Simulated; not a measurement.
A set of 12 reactions (hydrogen abstraction), with CCSD(T)/CBS values in kJ/mol:

| reaction | ΔE |
| --- | --- |
| `[NH2][AlH][OH]` + `F[C](F)F`• → `[NH2][Al][OH]`• + `FC(F)F` | -98.8 |
| `CC=O` + `F[C](F)F`• → `C[C]=O`• + `FC(F)F` | -77.1 |
| `C=C[SiH2]Cl` + `F[C](F)F`• → `C=C[SiH]Cl`• + `FC(F)F` | -72.2 |
| `C[O][InH2]` + `[CH3]`• → `C[O][InH]`• + CH₄ | -153.4 |
| `[OH][GeH2][GeH3]` + `[OH]`• → `[OH][GeH][GeH3]`• + H₂O | -163.3 |
| `[OH][GeH2][GeH3]` + F• → `[OH][GeH][GeH3]`• + H–F | -229.7 |
| `C[O][AlH][SH]` + F• → `C[O][Al][SH]`• + H–F | -224.0 |
| `O[SiH2]S[SiH3]` + `F[C](F)F`• → `O[SiH2]S[SiH2]`• + `FC(F)F` | -77.6 |
| `C#CO` + `[OH]`• → `C#C[O]`• + H₂O | -192.7 |
| `CC=O` + H• → `C[C]=O`• + H₂ | -58.8 |
| `[OH][GeH2][GeH3]` + `[CH3]`• → `[OH][GeH][GeH3]`• + CH₄ | -106.0 |
| `N#C[SiH2]Cl` + `[SiH3]`• → `N#C[SiH]Cl`• + SiH₄ | 2.7 |

Gas-phase electronic energies from the program, PBE0-D4/def2-TZVP geometries. CBS: MP2 limit from def2 TZ/QZ plus the TZ coupled-cluster correction, frozen cores. Small cases extrapolate CCSD(T) itself. DFT in def2-TZVPP. B3LYP here is the variant with VWN-RPA as its local correlation; programs differ in this. Open shells (•) are unrestricted, without spin–orbit coupling. Spin–orbit coupling would lower the free atoms: a little for F. Elements past krypton have def2 core potentials. Bonds to Ge, In are less sure, by a few kJ/mol each and by 10 to 20 or more in all where they break to atoms, as the def2 sets lack core-valence functions. Scalar relativity is left out up to krypton. Each species was taken in one conformer, which may not be the lowest.

Task: Give the mean, mean absolute and largest difference (level minus CCSD(T)/CBS, kJ/mol) for: PBE-D4, B3LYP-D4, ωB97X-V, ωB97M-V, B2PLYP, PBE, r2SCAN, PBE0, B3LYP, CCSD/def2-TZVPP, CCSD(T)/def2-TZVPP, HF/def2-QZVPP, SCS-MP2/def2-QZVPP, HF/CBS(def2). (Estimate.)

Result: Computed: 
| level | mean | mean absolute | largest |
| --- | --- | --- | --- |
| PBE-D4 | -12.0 | 14.3 | -32.3 |
| B3LYP-D4 | -2.3 | 7.1 | -12.5 |
| ωB97X-V | 5.6 | 7.8 | 20.4 |
| ωB97M-V | 1.1 | 5.2 | 18.4 |
| B2PLYP | -0.8 | 4.8 | -8.2 |
| PBE | -12.2 | 14.4 | -32.8 |
| r2SCAN | -1.7 | 6.9 | -27.3 |
| PBE0 | -1.2 | 5.0 | -11.1 |
| B3LYP | -2.5 | 7.7 | -13.0 |
| CCSD/def2-TZVPP | 7.2 | 7.2 | 20.3 |
| CCSD(T)/def2-TZVPP | 3.4 | 3.4 | 12.4 |
| HF/def2-QZVPP | 41.6 | 41.6 | 103.9 |
| SCS-MP2/def2-QZVPP | 2.5 | 5.3 | 15.6 |
| HF/CBS(def2) | 41.6 | 41.6 | 103.6 |

The largest T1 diagnostic in the set is 0.026, for `C=C[SiH]Cl`• (customary mark 0.045).

CCSD(T)/CBS is a level of theory with its own doubt, and the functionals carry their triple-zeta basis error, so these figures describe this set and don't rank the functionals.

Wall-clock times of runs on species here (2 to 10 atoms): PBE-D4/def2-TZVPP single point (28 runs), 0.1 to 4.4 s each on 2 to 4 threads; B3LYP-D4/def2-TZVPP single point (28 runs), 0.1 to 9 s each on 2 to 4 threads; wB97X-V/def2-TZVPP single point (28 runs), 0.15 to 15 s each on 2 to 4 threads; CCSD(T)/def2-QZVPP single point (12 runs), 0.15 to 97 s each on 2 to 4 threads, plus one NVIDIA H100 GPU for one of the runs; MP2/def2-QZVPP single point (15 runs), 6.5 to 39 s each on 2 to 4 threads; PBE0-D4/def2-TZVP vibrational analysis (27 runs), 0.15 s to 2.8 min each on 2 to 4 threads. They ran on various AMD EPYC, Arm Neoverse and Intel Xeon processors (where recorded). Some hosts and some GPUs were shared, and the program was a development build.
